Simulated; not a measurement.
Ta, 73 electrons, occupied as [Xe] 4f14 5d1 6s2 6p2 (not the ground configuration). Method: scalar-relativistic Kohn-Sham, PBEsol, spin-polarised, spherical densities, finite nucleus; open shells are filled with parallel spins first (spin-orbit coupling, left out, can overturn this in heavy ions); Fermi nuclear charge, rms radius 5.3507 fm; computed with a radial shooting solver on a logarithmic mesh with Libxc functionals.

Normalised radial functions P(r) = r R(r), r in bohr:

r          4f up    6s up  5d down
0.001105  0.0000   0.0229   0.0000
0.001509  0.0000   0.0288   0.0000
0.002062  0.0000   0.0358   0.0000
0.002839  0.0000   0.0439   0.0001
0.003879  0.0000   0.0520   0.0002
0.005299  0.0000   0.0593   0.0004
0.007298  0.0000   0.0636   0.0010
0.00997   0.0001   0.0615   0.0022
0.01362   0.0002   0.0489   0.0050
0.01861   0.0007   0.0222   0.0110
0.02562   0.0023  -0.0204   0.0235
0.03501   0.0066  -0.0678   0.0469
0.04782   0.0185  -0.0985   0.0867
0.06534   0.0484  -0.0806   0.1440
0.08998   0.1193   0.0051   0.2059
0.1229    0.2590   0.1119   0.2275
0.1679    0.4956   0.1342   0.1505
0.2294    0.8148   0.0002  -0.0477
0.3159    1.1284  -0.1819  -0.2794
0.4316    1.2686  -0.1576  -0.3367
0.5897    1.1635   0.1073  -0.1119
0.812     0.8710   0.3270   0.3044
1.109     0.5420   0.1991   0.6579
1.516     0.2730  -0.2131   0.7821
2.07      0.1064  -0.5820   0.6642
2.851     0.0293  -0.6562   0.4225
3.895     0.0055  -0.4525   0.2015
5.322     0.0006  -0.1932   0.0675
7.27      0.0000  -0.0477   0.0143
10.01     0.0000  -0.0059   0.0016
13.68     0.0000  -0.0003   0.0001

4f up: eigenvalue -32.402 eV, 0 radial nodes, <r> = 0.638 bohr, 90 % of the charge inside 1.07 bohr. 6s up: eigenvalue -8.978 eV, 5 radial nodes at r = 0.0222, 0.0887, 0.229, 0.528, 1.31 bohr, <r> = 2.98 bohr, 90 % of the charge inside 4.34 bohr. 5d down (empty): eigenvalue -8.169 eV, 2 radial nodes at r = 0.215, 0.647 bohr, <r> = 1.93 bohr, 90 % of the charge inside 3.01 bohr.

Cost: the run behind this took 0.34 s of wall time on one thread (processor not recorded).
